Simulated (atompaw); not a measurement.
PBE PAW (atompaw) dataset for bismuth, scalar-relativistic all-electron reference.

```
Element                 : Bi
Generator               : atompaw 4.2.0.5
Type                    : PAW
Functional              : PBE
Relativity              : scalar-relativistic
Frozen core             : [Xe] 4f14 5d10
Valence charge          : 5
Reference configuration : 6s2 6p2 (charge +1)
Partial waves           : 6s (bound); 6s channel at -0.8 Ry; 6p (bound); 6p channel at 2.4 Ry
Local potential         : ultrasoft scheme with l = 2 at 0.5 Ry, radius 2.20 bohr
Core correction         : smooth core density matched at 1.65 bohr
Augmentation charge     : besselshape compensation charge, radius 2.30 bohr; PAW radius 2.70 bohr; waves and projectors: bloechl
```

All-electron outer shells of the reference configuration (PBE, scalar-relativistic, ld1.x):

| shell | level (eV) | outermost node (bohr) | outermost maximum (bohr) |
| --- | --- | --- | --- |
| 6s | -22.11 | 0.98 | 1.86 |
| 6p | -11.44 | 1.14 | 2.35 |

Task: Is a potential produced?

Result: No. atompaw 4.2.0.5 stopped with "atompaw: terminating projector 1000": the iteration for the Blöchl projector did not settle.

Run time: the atompaw run behind this lasted 5 s of wall time on one thread (processor not recorded).
